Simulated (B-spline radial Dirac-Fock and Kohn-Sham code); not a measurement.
# X-ray form factors of einsteinium in several charge states

The computed values come from an atomic code on a B-spline grid: relativistic Hartree-Fock (Dirac-Fock) wave functions, averaged over the configuration.

Configurations: Es⁴⁶⁺ [Kr] 4d10 4f7; Es⁴⁷⁺ [Kr] 4d10 4f6; Es⁴⁹⁺ [Kr] 4d10 4f4; Es⁵²⁺ [Kr] 4d10 4f1. The first column is f₀ of Es⁴⁶⁺, the others are differences from it.

```tsv
s (Å⁻¹)	Es⁴⁶⁺	Δ Es⁴⁷⁺	Δ Es⁴⁹⁺	Δ Es⁵²⁺
0	53.000	-1.000	-3.000	-6.000
0.05	52.949	-0.998	-2.994	-5.988
0.1	52.797	-0.991	-2.975	-5.953
0.15	52.544	-0.981	-2.944	-5.894
0.2	52.194	-0.966	-2.902	-5.812
0.25	51.749	-0.948	-2.848	-5.709
0.3	51.212	-0.926	-2.783	-5.585
0.35	50.588	-0.900	-2.709	-5.442
0.4	49.883	-0.871	-2.625	-5.281
0.45	49.101	-0.840	-2.533	-5.104
0.5	48.249	-0.806	-2.434	-4.912
0.6	46.360	-0.732	-2.217	-4.494
0.7	44.273	-0.653	-1.984	-4.042
0.8	42.045	-0.571	-1.743	-3.571
0.9	39.733	-0.489	-1.501	-3.098
1	37.392	-0.410	-1.266	-2.635
1.1	35.071	-0.336	-1.043	-2.195
1.2	32.814	-0.267	-0.838	-1.785
1.4	28.624	-0.153	-0.492	-1.084
1.6	25.010	-0.069	-0.235	-0.554
```
